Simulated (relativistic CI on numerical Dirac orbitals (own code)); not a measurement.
## Level scheme of Og110+

Computed by Dirac-Coulomb-Breit CI, KLI orbitals optimised for each configuration, a model potential for QED, unscaled Slater integrals (own radial code, finite nucleus).

CI space (outside the closed core 1s2): 2s²2p⁴, 2s2p⁵, 2p⁶, 2s²2p³3s, 2s²2p³3p, 2s²2p³3d, 2p⁵3s, 2s2p⁴3s, 2s²2p³4s, 2p⁵3p, 2s²2p²3s², 2s²2p³4p, 2p⁵3d, 2s²2p³4d, 2s2p⁴3p, 2s²2p³4f. Levels of other configurations are missing.

```
No.    Configuration  Term  J   E (eV)    %       jj configuration (%)
 41       2p³(2P°)4d   ³D°  3  34089.3   49          2p3/2 4d5/2 (100)
 42       2p³(2P°)4d   ¹P°  1  34101.5   31          2p3/2 4d5/2 (100)
 43       2p³(2P°)4f    ³F  3  34107.9   33          2p3/2 4f5/2 (100)
 44       2p³(2P°)4f    ³G  4  34110.6   27          2p3/2 4f5/2 (100)
 45       2p³(2P°)4f    ³F  2  34112.3   44          2p3/2 4f5/2 (100)
 46       2p³(2P°)4f    ³D  1  34119.2   61          2p3/2 4f5/2 (100)
 47       2p³(2P°)4f    ³F  4  34260.9   50          2p3/2 4f7/2 (100)
 48       2p³(2P°)4f    ³G  5  34261.6   53          2p3/2 4f7/2 (100)
 49       2p³(4S°)4f    ³F  3  34262.8   33          2p3/2 4f7/2 (100)
 50       2p³(2P°)4f    ¹D  2  34270.1   30          2p3/2 4f7/2 (100)
 51       2p³(4S°)3s   ⁵S°  2  35328.8   54     2p1/2 2p3/2^2 3s (100)
 52       2p³(2D°)3s   ³D°  3  35334.5  100     2p1/2 2p3/2^2 3s (100)
 53       2p³(4S°)3s   ³S°  1  35352.9   56     2p1/2 2p3/2^2 3s (100)
 54       2p³(2D°)3s   ¹D°  2  35359.3   69     2p1/2 2p3/2^2 3s (100)
 55       2p³(2P°)3s   ³P°  1  35473.6   67     2p1/2 2p3/2^2 3s (100)
 56       2p³(2P°)3s   ³P°  0  35474.3  100     2p1/2 2p3/2^2 3s (100)
 57       2p³(4S°)3p    ⁵P  1  35513.0   46  2p1/2 2p3/2^2 3p1/2 (100)
 58       2p³(2D°)3p    ³F  2  35513.1   32  2p1/2 2p3/2^2 3p1/2 (100)
 59       2p³(2D°)3p    ³F  3  35513.8   44  2p1/2 2p3/2^2 3p1/2 (100)
 60       2p³(2P°)3p    ³D  1  35645.0   74  2p1/2 2p3/2^2 3p1/2 (100)
 61       2p³(2D°)3p    ³P  2  35664.8   46   2p1/2 2p3/2^2 3p1/2 (97)
 62       2p³(2P°)3p    ³P  0  35796.9   65   2p1/2 2p3/2^2 3p1/2 (98)
 63  2s2p⁴(3P)<4P>3s    ⁵P  3  35876.3   67        2s 2p3/2^2 3s (100)
 64  2s2p⁴(3P)<4P>3s    ³P  2  35957.1   55         2s 2p3/2^2 3s (98)
 65  2s2p⁴(3P)<4P>3p   ³D°  3  36084.2   41     2s 2p3/2^2 3p1/2 (100)
 66  2s2p⁴(3P)<4P>3p   ⁵P°  2  36097.6   28     2s 2p3/2^2 3p1/2 (100)
 67  2s2p⁴(1S)<2S>3s    ³S  1  36111.0   66        2s 2p3/2^2 3s (100)
 68  2s2p⁴(3P)<2P>3s    ¹P  1  36131.7   36        2s 2p3/2^2 3s (100)
 69  2s2p⁴(3P)<2P>3s    ³P  2  36163.9   60         2s 2p3/2^2 3s (99)
 70  2s2p⁴(1S)<2S>3s    ¹S  0  36223.3   65         2s 2p3/2^2 3s (98)
```

Energies count from the lowest computed level; ° marks odd parity. Percentages are summed over parent terms; the parents shown are those of the largest component, closed shells are left out there, and <> holds an intermediate term. Filled j subshells are mostly left out of the jj labels.

The mean weight of the leading LS term, summed over parents, in these 30 levels is 53 %, and that of the leading jj configuration (from the same eigenvectors) 100 %, so jj coupling describes them better and the LS labels are nominal.

At this charge energies of transitions that change n are usually good to better than 1 %, and those within a shell (Δn = 0) to a few per cent.

LS names give the leading component of a level, which can be under half, so a name can repeat, a term be missing and a line seem to break the LS rules.

The run behind this took 1.1 s of wall time on one thread (processor not recorded).
